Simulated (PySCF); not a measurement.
This PySCF input asks for the NMR shieldings of SMILES C#CCC[C@@H]1C[S][AlH][S]1, C$_{6}$H$_{9}$AlS$_{2}$; the geometry comes from GFN2-xTB.

```python
import basis_set_exchange as bse
import numpy as np
from pyscf import gto, dft
from pyscf.prop import nmr

atoms = """
C     3.378904    1.446244   -1.423245
C     2.581803    0.698998   -0.936110
C     1.593513   -0.182782   -0.347556
C     0.270168    0.563486   -0.140118
C    -0.757399   -0.235193    0.651339
C    -1.177987   -1.551945   -0.001172
S    -1.967750   -1.389250   -1.667137
Al   -2.970002    0.464647   -1.034625
S    -2.231392    0.843975    1.004092
H     4.088479    2.089603   -1.850696
H     1.449596   -1.037816   -1.013025
H     1.968512   -0.545982    0.614191
H    -0.158262    0.825451   -1.121462
H     0.464580    1.498056    0.390772
H    -0.354656   -0.474989    1.640373
H    -1.880346   -2.076901    0.647482
H    -0.306555   -2.189790   -0.148603
H    -3.999966    1.260508   -1.805678
"""
names = dict.fromkeys(["C", "S", "Al", "H"], "pcSseg-1")
basis = {el: gto.basis.parse(bse.get_basis(n, elements=[el], fmt="nwchem")) for el, n in names.items()}
mol = gto.M(atom=atoms, basis=basis, charge=0, verbose=0)
mf = dft.RKS(mol, xc="PBE0")
mf.grids.level = 2
mf.grids.alignment = dft.numint.BLKSIZE   # the property module wants whole blocks of grid points
mf.conv_tol = 1e-9
mf.kernel()

calc = nmr.RKS(mf)   # GIAO
C = mf.mo_coeff
Co = C[:, mf.mo_occ > 0]
resp = mf.gen_response(singlet=True, hermi=2)
def vind(x):   # induced exchange potential for any number of trial vectors
    d = np.einsum("pi,xij,qj->xpq", C, 2 * x.reshape(-1, C.shape[1], Co.shape[1]), Co, optimize=True)
    return np.einsum("xpq,pi,qj->xij", resp(d - d.transpose(0, 2, 1)), C, Co, optimize=True).ravel()
mo1, _ = nmr.rhf.solve_mo1(calc, with_cphf=vind)
sigma = calc.kernel(mo1)
for i, s in enumerate(sigma):   # ppm
    print("%2d %-2s %9.2f" % (i, mol.atom_pure_symbol(i), np.trace(s) / 3))
```

Problem. What are the results?

Solution. 
```
 0 C     111.06
 1 C      99.54
 2 C     166.70
 3 C     142.28
 4 C     133.25
 5 C     144.96
 6 S     628.91
 7 Al    297.84
 8 S     499.90
 9 H      30.31
10 H      29.52
11 H      29.81
12 H      29.81
13 H      29.66
14 H      28.24
15 H      28.59
16 H      28.53
17 H      26.47
```

These numbers come from an equivalent density-fitted implementation of the same equations, which agrees with the script to about 0.01 ppm for H and up to a few tenths of a ppm for heavy atoms, so last digits may differ.

Size and cost of the density-fitted run: 219 basis functions, 86 s wall time on 1 thread of an Arm Neoverse N1, shared host; peak memory 1.1 GiB.
